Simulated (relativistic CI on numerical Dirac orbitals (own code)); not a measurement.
# Electric-dipole transitions in Mc LXXVII

Calculated at this level of theory: Dirac-Coulomb-Breit CI, orbitals from a KLI potential per configuration, model QED (radiative potential, 1s self-energy scaled to tabulated hydrogen-like ionisation energies up to Z = 110 and extrapolated), unscaled Slater integrals (own radial code, finite nucleus).

Configuration list (outside the closed core [Ar] 3d10): 4s²4p⁶4d³, 4s²4p⁶4d²4f, 4s²4p⁵4d⁴, 4s4p⁶4d⁴, 4s4p⁶4d³4f, 4s²4p⁶4d4f5s, 4s²4p⁶4d²5s, 4s²4p⁶4d²5p, 4s²4p⁵4d³5s, 4s²4p⁶4d²5d, 4s²4p⁶4d4f², 4s²4p⁶4f³, 4s4p⁶4d4f³, 4s²4p⁶4f²5s, 4s²4p⁶4f²5p, 4s²4p⁶4d5s², 4s²4p⁶4f5s², 4s4p⁶4d4f5s², 4s²4p⁶5s²5p. Double excitations out of closed p, d and f shells are left out; levels of such configurations are missing from the list, as are those of other unlisted configurations, and high levels can miss mixing partners. These lack a partner that the ground configuration has and come out too high: 4s²4p⁵4d³5s, 4s²4p⁶4d²5d.

```tsv
λ vac (Å)	Lower	Upper	A (s⁻¹)	gf	Branching (%)
20.354	4s²4p⁶4d³ ²D3/2 [1]	4s²4p⁶4d²4f ⁴G°5/2 [41]	1.45e+13	5.40e+00	99.8
20.405	4s²4p⁶4d³ ⁴F5/2 [2]	4s²4p⁶4d²4f ⁴G°5/2 [110]	8.84e+12	3.31e+00	61.4
20.406	4s²4p⁶4d³ ⁴F5/2 [2]	4s²4p⁶4d²4f ⁴G°7/2 [109]	4.57e+12	2.28e+00	37.4
20.424	4s²4p⁶4d³ ⁴P3/2 [3]	4s²4p⁶4d²4f ⁴D°3/2 [113]	8.54e+12	2.14e+00	61.8
20.535	4s²4p⁶4d³ ⁴P3/2 [3]	4s²4p⁶4d²4f ⁴G°5/2 [110]	5.43e+12	2.06e+00	37.7
20.543	4s²4p⁶4d³ ²D3/2 [1]	4s²4p⁶4d²4f ²D°3/2 [40]	1.27e+13	3.21e+00	99.9
20.566	4s²4p⁶4d³ ²H9/2 [4]	4s²4p⁶4d²4f ²H°9/2 [112]	6.34e+12	4.02e+00	44.6
20.586	4s²4p⁶4d³ ²G7/2 [6]	4s²4p⁶4d²4f ²H°9/2 [112]	7.85e+12	4.99e+00	55.3
20.688	4s²4p⁶4d³ ²G7/2 [6]	4s²4p⁶4d²4f ⁴G°7/2 [109]	6.33e+12	3.25e+00	51.9
20.787	4s²4p⁶4d³ ²D5/2 [7]	4s²4p⁶4d²4f ²P°3/2 [121]	1.03e+13	2.67e+00	96.7
20.803	4s²4p⁶4d³ ²D5/2 [7]	4s²4p⁶4d²4f ²D°5/2 [120]	8.75e+12	3.41e+00	79.7
20.833	4s²4p⁶4d³ ²H9/2 [4]	4s²4p⁶4d²4f ²I°11/2 [108]	1.05e+13	8.23e+00	100.0
21.049	4s²4p⁶4d³ ⁴F9/2 [10]	4s²4p⁶4d²4f ⁴G°9/2 [185]	5.74e+12	3.81e+00	50.8
21.108	4s²4p⁶4d³ ⁴F9/2 [10]	4s²4p⁶4d²4f ²H°11/2 [184]	4.28e+12	3.43e+00	44.0
21.365	4s²4p⁶4d³ ²H11/2 [14]	4s²4p⁶4d²4f ²H°11/2 [184]	5.44e+12	4.46e+00	55.9
21.371	4s²4p⁶4d³ ²F7/2 [15]	4s²4p⁶4d²4f ²G°9/2 [187]	6.86e+12	4.70e+00	82.0
21.478	4s²4p⁶4d³ ²H9/2 [4]	4s²4p⁶4d²4f ²G°9/2 [104]	4.33e+12	2.99e+00	63.4
21.520	4s²4p⁶4d³ ²H11/2 [14]	4s²4p⁶4d²4f ²I°13/2 [183]	6.04e+12	5.87e+00	100.0
22.246	4s²4p⁶4d³ ²H11/2 [14]	4s²4p⁵4d⁴ ²G°9/2 [179]	6.46e+12	4.79e+00	86.4
22.333	4s²4p⁶4d³ ⁴F9/2 [10]	4s²4p⁵4d⁴ ⁴D°7/2 [176]	5.44e+12	3.25e+00	72.3
```

Terms are leading LS components. Brackets give the number of a level in order of energy, since labels repeat. The list gives strong lines, with weight on those to low levels, without lines whose two gauges differ by over a factor of 2.5, among the lowest 200 of 2172 levels, so that lines to higher ones, which can be the strongest, are missing. Levels whose partners in the same complex of configurations lie outside the list can be far off, and so can their lines. Rates are taken at the computed energies, electric ones in the length gauge.

At this charge energies of transitions that change n are usually good to better than 1 %, and those within a shell (Δn = 0) to a few per cent.

LS names give the leading component of a level, which can be under half, so a name can repeat, a term be missing and a line seem to break the LS rules.

Time and hardware: the run behind this took 1.5 s (wall time) on one thread of Arm Neoverse V2. The host was shared, so the time is rough.
